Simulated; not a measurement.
Reactions of CH4ClNOSi, SMILES `NC(=O)[SiH2]Cl`.

Gas-phase electronic energies from the program, PBE0-D4/def2-TZVP geometries. CCSD(T)/CBS adds triple-zeta CCSD(T) − MP2 to the extrapolated MP2 energy (def2 sets, frozen cores). This one scheme is used for every species. DFT in def2-TZVPP. Each species was taken in one conformer, which may not be the lowest.

```csv
reaction,r2SCAN-D4 (kJ/mol),MP2/CBS(def2) (kJ/mol),CCSD(T)/CBS(def2) (kJ/mol)
`NC(=O)[SiH2]Cl` + H₂S → `NC(=O)S` + `[SiH3]Cl`,15,18,21
`NC(=O)[SiH2]Cl` + H–F → `NC(=O)[SiH2]F` + HCl,-34,-26,-31
`NC(=O)[SiH2]Cl` → `O[Si]1(Cl)CN1`,-43,-69,-58
`NC(=O)[SiH2]Cl` + H₂ → `O=C[SiH2]Cl` + NH₃,52,39,30
`NC(=O)[SiH2]Cl` + H₂ → `NC(=O)[SiH3]` + HCl,89,95,84
`NC(=O)[SiH2]Cl` → `Cl[SiH]1NCO1`,-66,-90,-84
`NC(=O)[SiH2]Cl` + `CCl` → `NC(=O)[SiH2]CCl` + HCl,112,113,108
`NC(=O)[SiH2]Cl` → `NC=O` + `[SiH]Cl`,205,205,188
`NC(=O)[SiH2]Cl` + `CCS` → `CCS[SiH2]Cl` + `NC=O`,-72,-79,-72
```

Largest T1 diagnostic: 0.016, for `NC(=O)[SiH3]`.

Wall-clock times of runs on species here: PBE0-D4/def2-TZVP vibrational analysis (14 runs), 0.15 s to 3.2 min each. They ran on 2 to 4 threads of various AMD EPYC, Arm Neoverse and Intel Xeon processors (where recorded). Some shared hosts; development build.
